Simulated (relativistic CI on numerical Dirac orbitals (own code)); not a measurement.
**Rf54+: sensitivity of the levels to the model**

Base calculation: Dirac-Coulomb-Breit CI, KLI orbitals optimised for each configuration, model QED (radiative potential, 1s self-energy scaled to tabulated hydrogen-like ionisation energies), unscaled Slater integrals.

Configuration list (outside the closed core [Ar] 3d10): 4s2 4p6 4d10 4f4, 4s2 4p6 4d10 4f3 5s, 4s2 4p5 4d10 4f5, 4s2 4p6 4d10 4f2 5s2, 4s 4p6 4d10 4f5, 4s2 4p6 4d10 4f2 5s 5p, 4s2 4p6 4d10 4f3 5d, 4s2 4p6 4d9 4f3 5s2, 4s2 4p6 4d10 4f2 5p2, 4s2 4p6 4d10 4f3 6s. Levels of other configurations are missing.

Variants: (1) valence Slater integrals scaled by 0.9; (2) configuration mixing switched off; (3) one mean potential for all configurations. Shifts of the energy above 4s2 4p6 4d10 4f4 3H_4, in cm⁻¹, for the lowest level and the first level of each name with at least 55 % of one term (blank where a level changes its place among those of its configuration and J or its character, or is not in the variant):

```tsv
Level	Base	Δ(1)	Δ(2)	Δ(3)
4s2 4p6 4d10 4f4 3H_4	0	0	0	0
4s2 4p6 4d10 4f4 3P_0	179134	-17063	+2539	+268
4s2 4p6 4d10 4f4 5I_5	196413	+3543	-391	-307
4s2 4p6 4d10 4f4 5F_1	242789	-1083	+667	-220
4s2 4p6 4d10 4f4 5D_1	364803	-12360	+2729	-54
4s2 4p6 4d10 4f4 5I_6	424171	+3038	-347	-539
4s2 4p6 4d10 4f4 5F_2	481312	-1899	+622	-457
4s2 4p6 4d10 4f4 3P_1	495499	-3009	+1335	-444
4s2 4p6 4d10 4f4 3M_9	499094	-4871	-580	-467
4s2 4p6 4d10 4f4 3L_8	503877	-4776	-253	-465
4s2 4p6 4d10 4f4 1N_10	549916	-9739	+31	-417
4s2 4p6 4d10 4f4 5D_0	609834	-13628	+4056	-278
4s2 4p6 4d10 4f4 3K_7	611605	-14934	+2885	-303
```

At this charge energies of transitions that change n are usually good to better than 1 %, and those within a shell (Δn = 0) to a few per cent.

Ionisation energy from the two ground configurations alone: base 3139.67 eV.

LS names give the leading component of a level, which can be under half, so a name can repeat, a term be missing and a line seem to break the LS rules.

Time and hardware: 4 timed runs behind this took 1.1 to 1.3 s of wall time each, on one thread (processor not recorded).
